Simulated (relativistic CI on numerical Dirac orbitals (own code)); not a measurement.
**Es28+: computed level list**

These numbers are calculated, not measured: Dirac-Coulomb-Breit CI, KLI orbitals optimised for each configuration, a model potential for QED, unscaled Slater integrals (own radial code, finite nucleus).

Configuration list (outside the closed core [Kr] 4d10 4f14): 5s²5p⁶5d³, 5s²5p⁶5d²5f, 5s²5p⁵5d⁴, 5s²5p⁶5d²6s, 5s²5p⁶5d²5g, 5s5p⁶5d⁴, 5s²5p⁵5d³5f, 5s²5p⁶5d²6p, 5s²5p⁶5d5f6s, 5s²5p⁵5d³5g, 5s5p⁶5d³5f, 5s²5p⁶5d6s6p, 5s²5p⁶5d²6d, 5s²5p⁵5d³6s, 5s²5p⁶5d5f5g, 5s5p⁶5d³5g, 5s²5p⁶5d²6f, 5s²5p⁶5d²7s, 5s²5p⁶5d5g6p, 5s²5p⁶5d²7p, 5s²5p⁶5d²6g, 5s²5p⁶5d²7d, 5s²5p⁶5d5f², 5s²5p⁶5f³, 5s²5p⁶5f²6s, 5s²5p⁶5f²5g, 5s²5p⁵5d5f³, 5s²5p⁶5d6s², 5s²5p⁶5f6s², 5s²5p⁶5g6s², 5s²5p⁵5d5f6s², 5s²5p⁶5d6p², 5s²5p⁶5f6p², 5s²5p⁶6s6p², 5s²5p⁶5g6p², 5s²5p⁵5d5f6p². Double excitations out of closed p, d and f shells are left out; levels of such configurations are missing from the list, as are those of other unlisted configurations, and high levels can miss mixing partners. These lack a partner that the ground configuration has and come out too high: 5s²5p⁶5d²6p, 5s²5p⁵5d³5g, 5s5p⁶5d³5f, 5s²5p⁶5d²6d, 5s²5p⁵5d³6s.

The lowest level is 5s²5p⁶5d³ ⁴F3/2, with 45 % of that term; Hund's rules for 5s²5p⁶5d³ give ⁴F with J = 3/2, in agreement.

| No. | Configuration | Term | J | E (cm⁻¹) | % | Lifetime (s) | jj configuration (%) |
| --- | --- | --- | --- | --- | --- | --- | --- |
| 1 | 5s²5p⁶5d³ | ⁴F | 3/2 | 0 | 45 |  | 5d3/2^3 (97) |
| 2 | 5s²5p⁶5d³ | ⁴F | 5/2 | 124079 | 82 | 2.19e-05 | 5d3/2^2 5d5/2 (98) |
| 3 | 5s²5p⁶5d³ | ⁴P | 3/2 | 136587 | 39 | 2.76e-05 | 5d3/2^2 5d5/2 (98) |
| 4 | 5s²5p⁶5d³ | ²G | 7/2 | 146586 | 49 | 4.72e-03 | 5d3/2^2 5d5/2 (96) |
| 5 | 5s²5p⁶5d³ | ²H | 9/2 | 147163 | 46 | 7.22e+02 | 5d3/2^2 5d5/2 (98) |
| 6 | 5s²5p⁶5d³ | ⁴P | 1/2 | 148402 | 58 | 7.19e-05 | 5d3/2^2 5d5/2 (99) |
| 7 | 5s²5p⁶5d³ | ²D | 5/2 | 197098 | 42 | 1.77e-04 | 5d3/2^2 5d5/2 (95) |
| 8 | 5s²5p⁶5d³ | ⁴F | 7/2 | 268745 | 65 | 1.17e-05 | 5d3/2 5d5/2^2 (98) |
| 9 | 5s²5p⁶5d³ | ⁴F | 9/2 | 279182 | 50 | 2.02e-05 | 5d3/2 5d5/2^2 (97) |
| 10 | 5s²5p⁶5d³ | ⁴P | 3/2 | 289136 | 40 | 9.91e-06 | 5d3/2 5d5/2^2 (99) |
| 11 | 5s²5p⁶5d³ | ²P | 1/2 | 295342 | 58 | 1.50e-05 | 5d3/2 5d5/2^2 (99) |
| 12 | 5s²5p⁶5d³ | ⁴P | 5/2 | 297329 | 40 | 1.90e-05 | 5d3/2 5d5/2^2 (95) |
| 13 | 5s²5p⁶5d³ | ²H | 11/2 | 299791 | 99 | 4.93e-05 | 5d3/2 5d5/2^2 (99) |
| 14 | 5s²5p⁶5d³ | ²D | 5/2 | 316452 | 45 | 3.11e-05 | 5d3/2 5d5/2^2 (97) |
| 15 | 5s²5p⁶5d³ | ²F | 7/2 | 318173 | 78 | 3.81e-05 | 5d3/2 5d5/2^2 (98) |
| 16 | 5s²5p⁶5d³ | ²D | 3/2 | 362883 | 78 | 1.72e-05 | 5d3/2 5d5/2^2 (95) |
| 17 | 5s²5p⁶5d³ | ²G | 9/2 | 423603 | 50 | 9.77e-06 | 5d5/2^3 (98) |
| 18 | 5s²5p⁶5d³ | ²D | 3/2 | 452352 | 43 | 9.16e-06 | 5d5/2^3 (95) |
| 19 | 5s²5p⁶5d³ | ²D | 5/2 | 477255 | 61 | 7.27e-06 | 5d5/2^3 (96) |
| 20 | 5p⁵5d⁴(3P) | ⁴P° | 3/2 | 998042 | 21 | 2.23e-10 | 5p3/2^3 5d3/2^4 (93) |
| 21 | 5p⁵5d⁴(5D) | ⁶D° | 5/2 | 1102757 | 30 | 2.05e-10 | 5p3/2^3 5d3/2^3 5d5/2 (93) |
| 22 | 5p⁵5d⁴(3D) | ⁴D° | 7/2 | 1124652 | 22 | 2.01e-10 | 5p3/2^3 5d3/2^3 5d5/2 (89) |
| 23 | 5p⁵5d⁴(5D) | ⁴P° | 1/2 | 1125111 | 28 | 8.51e-11 | 5p3/2^3 5d3/2^3 5d5/2 (96) |
| 24 | 5p⁵5d⁴(3F) | ⁴F° | 9/2 | 1127863 | 30 | 2.75e-10 | 5p3/2^3 5d3/2^3 5d5/2 (92) |
| 25 | 5p⁵5d⁴(3P) | ²D° | 3/2 | 1130674 | 26 | 2.05e-10 | 5p3/2^3 5d3/2^3 5d5/2 (95) |
| 26 | 5p⁵5d⁴(3F) | ⁴G° | 11/2 | 1144312 | 34 | 3.65e-10 | 5p3/2^3 5d3/2^3 5d5/2 (95) |
| 27 | 5p⁵5d⁴(1G) | ²G° | 7/2 | 1145841 | 24 | 1.83e-10 | 5p3/2^3 5d3/2^3 5d5/2 (93) |
| 28 | 5p⁵5d⁴(3G) | ⁴F° | 5/2 | 1158480 | 26 | 1.47e-10 | 5p3/2^3 5d3/2^3 5d5/2 (94) |
| 29 | 5p⁵5d⁴(3F) | ⁴D° | 3/2 | 1163102 | 23 | 1.92e-10 | 5p3/2^3 5d3/2^3 5d5/2 (88) |
| 30 | 5p⁵5d⁴(3F) | ⁴D° | 5/2 | 1174195 | 25 | 1.03e-10 | 5p3/2^3 5d3/2^3 5d5/2 (90) |
| 31 | 5p⁵5d⁴(3F) | ²G° | 9/2 | 1184802 | 29 | 4.53e-10 | 5p3/2^3 5d3/2^3 5d5/2 (92) |
| 32 | 5p⁵5d⁴(3F) | ⁴F° | 7/2 | 1190085 | 26 | 2.68e-10 | 5p3/2^3 5d3/2^3 5d5/2 (91) |
| 33 | 5p⁵5d⁴(3H) | ⁴G° | 5/2 | 1205497 | 35 | 5.89e-12 | 5p3/2^3 5d3/2^3 5d5/2 (71) |
| 34 | 5p⁵5d⁴(5D) | ⁴D° | 1/2 | 1232291 | 32 | 2.49e-12 | 5p3/2^3 5d3/2^3 5d5/2 (80) |
| 35 | 5p⁵5d⁴(1F) | ²D° | 3/2 | 1234430 | 30 | 4.30e-12 | 5p3/2^3 5d3/2^3 5d5/2 (67) |
| 36 | 5p⁵5d⁴(5D) | ⁶D° | 7/2 | 1239502 | 29 | 1.26e-10 | 5p3/2^3 5d3/2^2 5d5/2^2 (86) |
| 37 | 5p⁵5d⁴(5D) | ⁶D° | 9/2 | 1240851 | 32 | 3.47e-10 | 5p3/2^3 5d3/2^2 5d5/2^2 (89) |
| 38 | 5p⁵5d⁴(5D) | ⁶D° | 3/2 | 1251193 | 22 | 7.02e-11 | 5p3/2^3 5d3/2^2 5d5/2^2 (93) |
| 39 | 5p⁵5d⁴(3F) | ⁴D° | 1/2 | 1253642 | 32 | 2.08e-10 | 5p3/2^3 5d3/2^2 5d5/2^2 (98) |
| 40 | 5p⁵5d⁴(3F) | ⁴G° | 11/2 | 1257667 | 29 | 3.20e-10 | 5p3/2^3 5d3/2^2 5d5/2^2 (96) |
| 41 | 5p⁵5d⁴(3G) | ⁴F° | 5/2 | 1265046 | 26 | 1.82e-10 | 5p3/2^3 5d3/2^2 5d5/2^2 (93) |
| 42 | 5p⁵5d⁴(3D) | ⁴D° | 7/2 | 1267051 | 31 | 6.76e-11 | 5p3/2^3 5d3/2^2 5d5/2^2 (94) |
| 43 | 5p⁵5d⁴(3G) | ⁴H° | 13/2 | 1272234 | 47 | 2.02e-10 | 5p3/2^3 5d3/2^2 5d5/2^2 (98) |
| 44 | 5p⁵5d⁴(3F) | ⁴D° | 5/2 | 1273918 | 38 | 4.35e-11 | 5p3/2^3 5d3/2^2 5d5/2^2 (86) |
| 45 | 5p⁵5d⁴(3G) | ⁴F° | 7/2 | 1276945 | 27 | 1.04e-10 | 5p3/2^3 5d3/2^2 5d5/2^2 (92) |

Energies count from the lowest computed level; ° marks odd parity; lifetimes are radiative, by E1, M1, E2, M2, E3 decay to levels of this space only. Percentages are summed over parent terms; the parents shown are those of the largest component, closed shells are left out there. Filled j subshells are mostly left out of the jj labels.

The mean weight of the leading LS term, summed over parents, in these 45 levels is 40 %, and that of the leading jj configuration (from the same eigenvectors) 93 %, so jj coupling describes them better and the LS labels are nominal.

At this charge energies of transitions that change n are usually good to better than 1 %, and those within a shell (Δn = 0) to a few per cent. Terms inside the open d or f shell come out 10 to 20 % too wide with unscaled integrals.

LS names give the leading component of a level, which can be under half, so a name can repeat, a term be missing and a line seem to break the LS rules.

Time and hardware: the calculation behind this took 25 s of wall time on one thread of Arm Neoverse N1. The host was shared with other jobs.
